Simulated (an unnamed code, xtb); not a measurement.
Redistribution: C4H4BrN + CH2F2 → C4H4FN + CH2BrF

Species: C4H4BrN `Brc1ccc[nH]1`, singlet; CH2F2 (difluoromethane) `FCF`, singlet; C4H4FN `Fc1ccc[nH]1`, singlet; CH2BrF (bromofluoromethane) `FCBr`, singlet. The partners trade Br for F; both sit on C, so the bond types are kept.

Shapes, held fixed at every level: PBE0-D4/def2-TZVP. Programs: unnamed code, xtb 6.7.1. The zero-point and thermal change to 298 K, harmonic and unscaled (PBE0-D4/def2-TZVP), is -2.0 kJ/mol.

```
               level                    kind  ΔH(298 K) (kJ/mol)  less CCSD(T)/def2-TZVPP
            GFN2-xTB          semi-empirical               +19.8                    -16.6
         HF/def2-SVP            Hartree–Fock               +31.2                     -5.2
    SPW92/def2-TZVPP                     LDA               +23.6                    -12.8
   PBE-D4/def2-TZVPP                     GGA               +26.3                    -10.1
r2SCAN-D4/def2-TZVPP                meta-GGA               +27.1                     -9.3
  PBE0-D4/def2-TZVPP           global hybrid               +28.7                     -7.7
  wB97M-V/def2-TZVPP  range-separated hybrid               +27.6                     -8.8
     CCSD/def2-TZVPP   coupled cluster or CI               +34.7                     -1.7
  CCSD(T)/def2-TZVPP   coupled cluster or CI               +36.4                      0.0
```

The highest level, CCSD(T)/def2-TZVPP, gives ΔH(298 K) = +36.4 kJ/mol; the levels span +19.8 to +36.4. The column of differences is taken from that level and isn't an error. No measured value is set beside it here. Relativity is left out for Br. Outer-core shells of Br are correlated, in sets that cover them unevenly.

Time and hardware: 41 timed runs behind this, on 1 to 4 threads of various AMD EPYC, Arm Neoverse and Intel Xeon processors (where recorded). Of these: CCSD(T)/def2-TZVPP single point in the unnamed code (4 runs, 5 to 10 atoms), 2.5 s to 1.7 min each on 2 to 4 threads. Some hosts were shared, so the times are rough. The unnamed code was a development build.
